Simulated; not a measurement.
Neutral neodymium, 60 electrons, occupied as [Xe] 4f(up 2, down 2) 6s2 (spins set by hand, not the high-spin state). Method: scalar-relativistic Kohn-Sham, r2SCAN, spin-polarised, spherical densities, finite nucleus; meta-GGA in the generalised Kohn-Sham scheme; Fermi nuclear charge, rms radius 4.9123 fm; computed with a radial shooting solver on a logarithmic mesh with Libxc functionals.

Unscreened Slater integrals over Kohn-Sham orbitals (eV). They are taken over the spin-up orbitals.

| integral | value |
|---|---|
| F0(4f,4f) | 23.281 |
| F2(4f,4f) | 10.520 |
| F4(4f,4f) | 6.5036 |
| F6(4f,4f) | 4.6527 |
| F0(4f,6s) | 7.0131 |
| G3(4f,6s) | 0.30188 |
| F0(4f,5p) | 16.410 |
| F2(4f,5p) | 6.0993 |
| G2(4f,5p) | 3.7191 |
| G4(4f,5p) | 2.7500 |
| F0(4f,5s) | 18.333 |
| G3(4f,5s) | 4.0378 |
| F0(6s,6s) | 5.4376 |
| F0(6s,5p) | 6.8157 |
| G1(6s,5p) | 0.43173 |
| F0(6s,5s) | 6.8998 |
| G0(6s,5s) | 0.23036 |
| F0(5p,5p) | 14.215 |
| F2(5p,5p) | 7.6513 |
| F0(5p,5s) | 15.227 |
| G1(5p,5s) | 10.183 |
| F0(5s,5s) | 16.552 |

Derived for the open shells (J is the average intra-shell exchange parameter used in DFT+U). 4f: F4/F2 = 0.618, F6/F2 = 0.442, J = (286 F2 + 195 F4 + 250 F6)/6435 = 0.8454 eV.

Time and hardware: the calculation behind this needed 0.49 s (wall time) on one thread (processor not recorded).
